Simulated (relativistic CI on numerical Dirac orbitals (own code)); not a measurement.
Line list: Forbidden lines, No LIV

Computed by Dirac-Coulomb-Breit CI, KLI orbitals optimised for each configuration, a model potential for QED, unscaled Slater integrals (own radial code, finite nucleus).

Configurations in the expansion (outside the closed core [Ar] 3d10): 4s2.4p6.4d10.4f3, 4s2.4p6.4d9.4f4, 4s2.4p5.4d10.4f4, 4s2.4p6.4d10.4f2.5s, 4s2.4p6.4d10.4f2.5p, 4s2.4p6.4d10.4f.5s2, 4s.4p6.4d10.4f4, 4s2.4p6.4d9.4f3.5s, 4s2.4p6.4d10.4f.5s.5p, 4s2.4p6.4d10.4f2.5d, 4s2.4p6.4d9.4f2.5s2, 4s2.4p6.4d10.4f2.6s, 4s.4p6.4d10.4f2.5s2. Levels of other configurations are missing.

| λ vac (nm) | Lower | Upper | Type | A (s⁻¹) | log gf |
| --- | --- | --- | --- | --- | --- |
| 36.479 | 4s2.4p6.4d10.4f3 4I°_11/2 [4] | 4s2.4p6.4d10.4f3 2H°_11/2 [21] | M1 | 3.84e+04 | -5.04 |
| 37.778 | 4s2.4p6.4d10.4f3 4I°_9/2 [1] | 4s2.4p6.4d10.4f3 2G°_7/2 [9] | M1 | 3.20e+04 | -5.26 |
| 40.478 | 4s2.4p6.4d10.4f3 2D°_3/2 [2] | 4s2.4p6.4d10.4f3 4D°_5/2 [13] | M1 | 5.84e+04 | -5.07 |
| 42.296 | 4s2.4p6.4d10.4f3 2G°_9/2 [5] | 4s2.4p6.4d10.4f3 2H°_11/2 [21] | M1 | 1.07e+05 | -4.46 |
| 42.894 | 4s2.4p6.4d10.4f3 4I°_9/2 [1] | 4s2.4p6.4d10.4f3 2G°_9/2 [5] | M1 | 1.33e+05 | -4.43 |
| 44.350 | 4s2.4p6.4d10.4f3 2G°_9/2 [5] | 4s2.4p6.4d10.4f3 2H°_9/2 [19] | M1 | 1.93e+05 | -4.24 |
| 44.369 | 4s2.4p6.4d10.4f3 4I°_11/2 [4] | 4s2.4p6.4d10.4f3 4I°_13/2 [17] | M1 | 3.18e+05 | -3.88 |
| 45.823 | 4s2.4p6.4d10.4f3 4S°_3/2 [8] | 4s2.4p6.4d10.4f3 4S°_3/2 [23] | M1 | 2.17e+05 | -4.56 |
| 47.023 | 4s2.4p6.4d10.4f3 4F°_5/2 [7] | 4s2.4p6.4d10.4f3 2G°_7/2 [22] | M1 | 1.30e+05 | -4.46 |
| 47.875 | 4s2.4p6.4d10.4f3 2K°_13/2 [6] | 4s2.4p6.4d10.4f3 4I°_15/2 [20] | M1 | 8.60e+04 | -4.33 |
| 47.954 | 4s2.4p6.4d10.4f3 4G°_7/2 [11] | 4s2.4p6.4d10.4f3 4G°_9/2 [25] | M1 | 1.74e+05 | -4.22 |
| 49.817 | 4s2.4p6.4d10.4f3 2I°_11/2 [15] | 4s2.4p6.4d10.4f3 2I°_11/2 [26] | M1 | 9.07e+04 | -4.39 |
| 50.087 | 4s2.4p6.4d10.4f3 4G°_5/2 [3] | 4s2.4p6.4d10.4f3 4D°_5/2 [13] | M1 | 7.98e+04 | -4.74 |
| 51.167 | 4s2.4p6.4d10.4f3 4I°_9/2 [1] | 4s2.4p6.4d10.4f3 4I°_11/2 [4] | M1 | 2.17e+05 | -3.99 |
| 51.570 | 4s2.4p6.4d10.4f3 2G°_7/2 [9] | 4s2.4p6.4d10.4f3 2H°_9/2 [19] | M1 | 6.40e+04 | -4.59 |
| 52.412 | 4s2.4p6.4d10.4f3 2D°_3/2 [2] | 4s2.4p6.4d10.4f3 4S°_3/2 [8] | M1 | 1.04e+05 | -4.77 |
| 53.231 | 4s2.4p6.4d10.4f3 2D°_3/2 [2] | 4s2.4p6.4d10.4f3 4F°_5/2 [7] | M1 | 1.07e+05 | -4.56 |
| 56.290 | 4s2.4p6.4d10.4f3 4G°_5/2 [3] | 4s2.4p6.4d10.4f3 4G°_7/2 [11] | M1 | 1.38e+05 | -4.28 |
| 57.113 | 4s2.4p6.4d10.4f3 2L°_15/2 [10] | 4s2.4p6.4d10.4f3 4I°_15/2 [20] | M1 | 7.06e+04 | -4.26 |
| 61.525 | 4s2.4p6.4d10.4f3 2K°_13/2 [6] | 4s2.4p6.4d10.4f3 4I°_13/2 [17] | M1 | 2.99e+04 | -4.62 |

Terms are leading LS components. Brackets give the number of a level in order of energy, since labels repeat. The list gives strong lines, with weight on those to low levels, among the lowest 200 of 2977 levels, so that lines to higher ones, which can be the strongest, are missing. Levels whose partners in the same complex of configurations lie outside the list can be far off, and so can their lines. Rates are taken at the computed energies, electric ones in the length gauge.

At this charge energies of transitions that change n are usually good to better than 1 %, and those within a shell (Δn = 0) to a few per cent.

LS names give the leading component of a level, which can be under half, so a name can repeat, a term be missing and a line seem to break the LS rules.

Run time: the run behind this took 3.2 s of wall time on one thread (processor not recorded).
